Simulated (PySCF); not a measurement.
Geometry (Å), X unknown:
```
atom      x      y      z
  X1   0.02   0.00   0.17
  C2  -0.01  -0.04   2.24
  H3  -1.06  -0.01   2.58
  H4   0.53   0.84   2.62
  H5   0.47  -0.96   2.59
  N6   0.02   0.02  -2.34
  H7  -0.93   0.00  -2.70
  H8   0.52  -0.78  -2.72
  H9   0.47   0.86  -2.71
 O10   1.68  -0.04  -0.06
 O11  -0.78   1.45  -0.06
 O12  -0.84  -1.42  -0.10
```

Total charge 0, multiplicity 1, PBE0-D3(BJ)/def2-SVP geometry.

GIAO shieldings of the other atoms, PBE0, x2c-TZVPall-2c with free s on X and pcSseg-1 elsewhere, two-component X2C with screened spin–orbit coupling, gas phase (PySCF).

```json
{"atoms": "O10/O11/O12", "spin-free (ppm)": "-965.1", "with spin–orbit (ppm)": "-959.6"}
{"atoms": "N6", "spin-free (ppm)": "230.0", "with spin–orbit (ppm)": "227.9"}
{"atoms": "C2", "spin-free (ppm)": "153.1", "with spin–orbit (ppm)": "152.4"}
{"atoms": "H3/H4/H5", "spin-free (ppm)": "29.88", "with spin–orbit (ppm)": "29.69"}
{"atoms": "H7/H8/H9", "spin-free (ppm)": "31.55", "with spin–orbit (ppm)": "31.58"}
```

The difference holds spin–orbit coupling.

Question: What is X, and roughly what is its own shielding with spin–orbit coupling?

Answer: X is technetium (Tc); σ = -1881 ppm at X1. The compound is SMILES [CH3][Tc](<-[NH3])(=[O])(=[O])=[O], CH$_{6}$NO$_{3}$Tc.

Time and hardware: of two timed runs behind this (inputs of 12 atoms), the shorter took 57 s of wall time and the longer 3.5 min, on one thread of Arm Neoverse V1. The hosts were shared, so the times are rough.
